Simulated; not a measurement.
Rg+, 110 electrons, occupied as [Rn] 5f14 7s(up 0.5, down 0.5) 6d(up 5, down 4) (fractional occupations, a model configuration).

All-electron calculation, scalar-relativistic Kohn-Sham, r2SCAN, spin-polarised, spherical densities, finite nucleus; meta-GGA in the generalised Kohn-Sham scheme; Fermi nuclear charge, rms radius 6.05 fm (estimated from 0.836 A^(1/3) + 0.57 fm). Program: a radial shooting solver on a logarithmic mesh with Libxc functionals.

Energy parts (hartree):
total: -45786.6531
kinetic: 60119.8276
electron-nucleus: -121567.9254
Hartree: 16331.4936
exchange-correlation: -670.0489

Orbitals (lengths in bohr, moments of r in powers of bohr):
[
 {"orbital": "1s up", "occ.": "1", "eigenvalue (hartree)": "-6897.041", "<r^2>": "0.0001452"},
 {"orbital": "1s down", "occ.": "1", "eigenvalue (hartree)": "-6897.041", "<r^2>": "0.0001452"},
 {"orbital": "2s up", "occ.": "1", "eigenvalue (hartree)": "-1399.465", "<r^2>": "0.002113"},
 {"orbital": "2s down", "occ.": "1", "eigenvalue (hartree)": "-1399.463", "<r^2>": "0.002113"},
 {"orbital": "2p up", "occ.": "3", "eigenvalue (hartree)": "-1058.402", "<r^2>": "0.002181"},
 {"orbital": "2p down", "occ.": "3", "eigenvalue (hartree)": "-1058.400", "<r^2>": "0.002181"},
 {"orbital": "3s up", "occ.": "1", "eigenvalue (hartree)": "-374.8817", "<r^2>": "0.01373"},
 {"orbital": "3s down", "occ.": "1", "eigenvalue (hartree)": "-374.8813", "<r^2>": "0.01373"},
 {"orbital": "3p up", "occ.": "3", "eigenvalue (hartree)": "-283.5747", "<r^2>": "0.01639"},
 {"orbital": "3p down", "occ.": "3", "eigenvalue (hartree)": "-283.5743", "<r^2>": "0.01639"},
 {"orbital": "3d up", "occ.": "5", "eigenvalue (hartree)": "-226.8809", "<r^2>": "0.01400"},
 {"orbital": "3d down", "occ.": "5", "eigenvalue (hartree)": "-226.8798", "<r^2>": "0.01400"},
 {"orbital": "4s up", "occ.": "1", "eigenvalue (hartree)": "-106.9047", "<r^2>": "0.06138"},
 {"orbital": "4s down", "occ.": "1", "eigenvalue (hartree)": "-106.9035", "<r^2>": "0.06138"},
 {"orbital": "4p up", "occ.": "3", "eigenvalue (hartree)": "-77.29891", "<r^2>": "0.07726"},
 {"orbital": "4p down", "occ.": "3", "eigenvalue (hartree)": "-77.29811", "<r^2>": "0.07726"},
 {"orbital": "4d up", "occ.": "5", "eigenvalue (hartree)": "-55.62869", "<r^2>": "0.08346"},
 {"orbital": "4d down", "occ.": "5", "eigenvalue (hartree)": "-55.62751", "<r^2>": "0.08346"},
 {"orbital": "4f up", "occ.": "7", "eigenvalue (hartree)": "-35.38283", "<r^2>": "0.07580"},
 {"orbital": "4f down", "occ.": "7", "eigenvalue (hartree)": "-35.38153", "<r^2>": "0.07580"},
 {"orbital": "5s up", "occ.": "1", "eigenvalue (hartree)": "-27.58327", "<r^2>": "0.2395"},
 {"orbital": "5s down", "occ.": "1", "eigenvalue (hartree)": "-27.57929", "<r^2>": "0.2395"},
 {"orbital": "5p up", "occ.": "3", "eigenvalue (hartree)": "-17.84013", "<r^2>": "0.3194"},
 {"orbital": "5p down", "occ.": "3", "eigenvalue (hartree)": "-17.83692", "<r^2>": "0.3195"},
 {"orbital": "5d up", "occ.": "5", "eigenvalue (hartree)": "-9.97811", "<r^2>": "0.4114"},
 {"orbital": "5d down", "occ.": "5", "eigenvalue (hartree)": "-9.97542", "<r^2>": "0.4114"},
 {"orbital": "5f up", "occ.": "7", "eigenvalue (hartree)": "-2.75232", "<r^2>": "0.6214"},
 {"orbital": "5f down", "occ.": "7", "eigenvalue (hartree)": "-2.74757", "<r^2>": "0.6198"},
 {"orbital": "6s up", "occ.": "1", "eigenvalue (hartree)": "-5.08820", "<r^2>": "1.017"},
 {"orbital": "6s down", "occ.": "1", "eigenvalue (hartree)": "-5.07795", "<r^2>": "1.014"},
 {"orbital": "6p up", "occ.": "3", "eigenvalue (hartree)": "-2.51280", "<r^2>": "1.615"},
 {"orbital": "6p down", "occ.": "3", "eigenvalue (hartree)": "-2.49106", "<r^2>": "1.608"},
 {"orbital": "6d up", "occ.": "5", "eigenvalue (hartree)": "-0.61651", "<r^2>": "3.554"},
 {"orbital": "6d down", "occ.": "4", "eigenvalue (hartree)": "-0.58958", "<r^2>": "3.602"},
 {"orbital": "7s up", "occ.": "0.5", "eigenvalue (hartree)": "-0.64065", "<r^2>": "6.377"},
 {"orbital": "7s down", "occ.": "0.5", "eigenvalue (hartree)": "-0.61926", "<r^2>": "6.524"}
]

The highest occupied level is 6d down at -16.043 eV. The electron density at the nucleus is 3.695e+07 e/bohr^3 (large components only). The density falls to 0.001 e/bohr^3 at r = 4.03 bohr. Summed over all electrons, <r^2> = 68.29 bohr^2, which gives a Langevin (diamagnetic) susceptibility term of -54.1 x 10^-6 cm^3/mol. The spin density at the nucleus is -21.49 e/bohr^3 (1s -0.05, 2s -5.03, 3s 2.84, 4s 5.77, 5s -0.66, 6s -56.09, 7s 31.73).

Run time: the run behind this took 0.44 s on one thread (processor not recorded).
